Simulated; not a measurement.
Coulomb parameter of the 5f shell of neutral californium in the model configuration [Rn] 5f8.5 7s2 7p1.5, as a second difference U = [E(n + 0.5) + E(n - 0.5) - 2 E(n)] / (0.5)^2 with all orbitals relaxed. "Bare": the charge of the atom changes with n. "Screened": the 7p shell takes up the change at fixed total charge, which measures U(5f,5f) + U(7p,7p) - 2 U(5f,7p). Method: Dirac Kohn-Sham, PBEsol, spin-unpolarised, spherical densities, finite nucleus; open shells are shared between the two j in proportion to 2j + 1; Fermi nuclear charge, rms radius 5.84 fm (estimated from 0.836 A^(1/3) + 0.57 fm); computed with a radial shooting solver on a logarithmic mesh with Libxc functionals.

case                  configuration  E - E(n) (eV)
start          [Rn] 5f8.5 7s2 7p1.5          0.000
bare +0.5        [Rn] 5f9 7s2 7p1.5         -5.704
bare -0.5        [Rn] 5f8 7s2 7p1.5          8.699
screened +0.5      [Rn] 5f9 7s2 7p1         -5.124
screened -0.5      [Rn] 5f8 7s2 7p2          6.687

U(bare) = 11.980 eV, U(screened by 7p) = 6.254 eV, against the Slater integral F0(5f,5f) = 21.891 eV with frozen orbitals. The step up makes a negative ion, whose loosely bound charge lowers the bare value.

Cost: 5 timed runs behind this needed 0.15 to 0.16 s of wall time each (median 0.16 s), on one thread (processor not recorded).
